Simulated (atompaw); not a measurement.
# Building the PAW (atompaw) potential for Ra (PBE, scalar-relativistic).

radium (Ra), PAW, made with atompaw 4.2.0.5 (PBE, scalar-relativistic). Core [Xe] 4f14 5d10, reference 6s2 6p6 6d0 7s1.75 7p0.25. Waves: 6s (bound): rc 2.05 bohr; 7s (bound): rc 2.85 bohr; 6p (bound): rc 3.00 bohr; 7p (bound): rc 3.00 bohr; 6d (bound, empty): rc 3.00 bohr; 6d channel at 3.85 Ry: rc 3.00 bohr. Local part: bessel scheme, radius 2.15 bohr. Core correction: smooth core density matched at 1.95 bohr. Augmentation charge: gaussian compensation charge, radius 2.75 bohr; PAW radius 3.00 bohr; waves and projectors: custom polynom2 7 10 vanderbiltortho.

Poles of the logarithmic derivatives, all-electron (AE) and pseudo (PS). s: poles at -2.4, 3.4 (AE) and -2.4, 1.5 (PS) Ry. p: poles at -0.8 (AE) and -0.8, 4.3 (PS) Ry. d: poles at 1.4 (AE) and 1.4 (PS) Ry. Test radius 3.02 bohr.

- Cutoffs needed: 18 Ry and 40 Ry (the cutoffs (Ry, on a coarse ladder) from which the occupation-weighted sum of valence levels, in a spherical-Bessel basis at the reference potential, stays within 10 and 1 mRy of its value at 400 Ry)
- Ghost test: no extra level below or beside the all-electron valence levels (s, p, d, f tested) (spherical-Bessel basis up to 400 Ry, 20 bohr box)
- Lowest eigenvalue of the overlap operator: 0.38 (s channel)
- Overlap eigenvalues printed by atompaw (projector basis): 0.288, 2.19, 2.42, 493, 729, 6.64e+03
- Share of each valence orbital outside the PAW sphere: 6s 2 %, 7s 88 %, 6p 10 %, 7p 97 %, 6d 70 %

The atompaw run behind this took 9.2 s of wall time on one thread (processor not recorded).
